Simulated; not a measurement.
Results of a calculation; reference values are marked as such.
Ac62+, 27 electrons, occupied as [Ar] 3d9. Level of theory: Dirac Kohn-Sham, PBEsol, spin-unpolarised, spherical densities, point nucleus; open shells fill j = l - 1/2 first (a radial shooting solver on a logarithmic mesh with Libxc functionals).

Radial electron density D(r) = 4 pi r^2 rho(r):

```
   r/bohr * D(r) (the largest magnitude, 164, reaches the edge; | marks zero)
0.0007009 |   *
0.0008699 |    *
  0.00108 |      *
  0.00134 |         *
 0.001663 |           *
 0.002064 |               *
 0.002582 |                    *
 0.003205 |                         *
 0.003977 |                              *
 0.004936 |                                   *
 0.006127 |                                        *
 0.007604 |                                           *
 0.009437 |                                            *
  0.01171 |                                           *
  0.01454 |                                        *
  0.01804 |                                      *
  0.02239 |                                       *
  0.02779 |                                            *
  0.03477 |                                                  *
  0.04315 |                                                      *
  0.05355 |                                                   *
  0.06646 |                                           *
  0.08249 |                                       *
   0.1024 |                                         *
   0.1271 |                                            *
   0.1577 |                                     *
   0.1957 |                      *
   0.2429 |       *
   0.3015 | *
   0.3741 *
   0.4643 *
```

D(r) has 3 maxima, at r = 0.00936, 0.0438, 0.125 bohr, and minima at 0.0194, 0.0845 bohr, inside which lie 2.09, 11.20 electrons.

Run time: the run behind this took 0.11 s on one thread (processor not recorded).
